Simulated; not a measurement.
One start relaxed at several levels (unnamed code in def2-TZVP with def2 ECPs; no orbitals frozen; the program runs unrestricted): OsH4, multiplicity 5.

```xyz
5

Os     0.0364     0.0429    -0.0160
H      1.7657    -0.0245     0.0544
H     -0.0131     1.7220    -0.0227
H     -1.7719     0.0014    -0.0350
H     -0.0171    -1.7418     0.0193
```
Charge 0, spin multiplicity 5.

MP2 started from a stationary point reached with r2SCANh/def2-TZVP with def2 ECPs; CCSD(T) started from a stationary point reached with r2SCANh/def2-TZVP with def2 ECPs. The start has about Cs symmetry, which a relaxation tends to keep; saddle points are then followed down their imaginary modes, and whether a run stops on one can hang on numerical noise. Bonds are judged by distance (1.2 times the sum of covalent radii, 1.32 for bridging hydrogen, 1.5 where pieces are held stiffly; atoms across a flat four-ring of two O, N, S or halogen bridges, and doubly bridged s-block atoms, are not joined).

The multiplicity alone is fixed; the levels may sit in different spatial states.

```csv
level,first stationary point,lowering from it (kcal/mol),final structure,point group,Os–H bonds (Å),lowest mode (cm⁻¹),"rough cost (core-s, shared machine)"
r2SCANh,minimum,0.0,"same bonds, four-coordinate with largest angles of 140° and 140°",Cs,1.656 to 1.671,186,100
CAM-B3LYP,minimum,0.0,"same bonds, four-coordinate with largest angles of 142° and 139°",Cs,1.645 to 1.683,313,100
MP2,minimum,0.0,"same bonds, four-coordinate with largest angles of 136° and 136°",Cs,1.638 to 1.645,262,60 (from a pre-relaxed start)
CCSD(T),"first-order saddle, 67i cm⁻¹",0.9,"same bonds, four-coordinate with largest angles of 143° and 139°",Cs,1.645 to 1.678,375,3000 (from a pre-relaxed start)
```

Spin–orbit coupling is left out, which matters for heavy atoms.
r2SCANh: At this level the state lies 38.3 kcal/mol above the end found at multiplicity 1.
r2SCANh, CAM-B3LYP: At the end point <S²> = 6.01.
CAM-B3LYP: At this level the state lies 40.4 kcal/mol above the end found at multiplicity 1.
MP2: At this level the state lies 51.0 kcal/mol above the end found at multiplicity 1.
MP2, CCSD(T): At the end point <S²> of the reference = 6.05.
CCSD(T): At this level the state lies 38.5 kcal/mol above the end found at multiplicity 1.
CCSD(T): Frozen orbitals beyond the core potentials: 0.
